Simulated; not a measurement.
Q: Ionisation ladder of nobelium, from No66+ to No87+. Each ion is in the ground configuration listed by NIST, and IE = E(next ion) - E(this ion). Calculated with a radial shooting solver on a logarithmic mesh with Libxc functionals: Dirac Kohn-Sham, PBE, spin-unpolarised, spherical densities, point nucleus; open shells are shared between the two j in proportion to 2j + 1.

species      configuration  IE, Delta-SCF (eV)  -e(HOMO) (eV)   HOMO
No66+                 [Kr]                   ?         4817.3  4p3/2
No67+    [Ar] 3d10 4s2 4p5              5133.6         4904.4  4p3/2
No68+    [Ar] 3d10 4s2 4p4              5222.7         4991.8  4p3/2
No69+    [Ar] 3d10 4s2 4p3              5311.9         5079.3  4p3/2
No70+    [Ar] 3d10 4s2 4p2              5401.3         5166.9  4p3/2
No71+    [Ar] 3d10 4s2 4p1                   ?         5254.6  4p3/2
No72+        [Ar] 3d10 4s2              6148.9         6101.7  4s1/2
No73+        [Ar] 3d10 4s1              6243.8         6196.2  4s1/2
No74+            [Ar] 3d10              9809.3         9585.2  3d5/2
No75+             [Ar] 3d9             10007.4         9781.0  3d5/2
No76+             [Ar] 3d8             10207.1         9978.2  3d5/2
No77+             [Ar] 3d7             10408.2        10176.8  3d5/2
No78+             [Ar] 3d6             10610.7        10376.9  3d5/2
No79+             [Ar] 3d5             10814.6        10578.4  3d5/2
No80+             [Ar] 3d4             11019.9        10781.2  3d5/2
No81+             [Ar] 3d3             11226.5        10985.3  3d5/2
No82+             [Ar] 3d2                   ?        11190.8  3d5/2
No83+             [Ar] 3d1             11643.4        11397.4  3d5/2
No84+                 [Ar]             13042.2        12355.0  3p3/2
No85+         [Ne] 3s2 3p5             13234.0        12541.8  3p3/2
No86+         [Ne] 3s2 3p4                   ?        12729.0  3p3/2
No87+         [Ne] 3s2 3p3             13618.6        12916.5  3p3/2

Estimate the withheld Delta-SCF values.

A: No66+: 5044.6 eV (NIST 4850); No71+: 5490.7 eV (NIST 5850); No82+: 11434.4 eV (NIST 11630); No86+: 13426.2 eV (NIST 12800).

Beside tabulated values, note that spin-unpolarised runs miss the spin-polarisation part of the exchange energy of open shells.

Cost: 23 timed runs behind this took 0.06 to 0.12 s of wall time each (median 0.08 s), on one thread (processor not recorded).
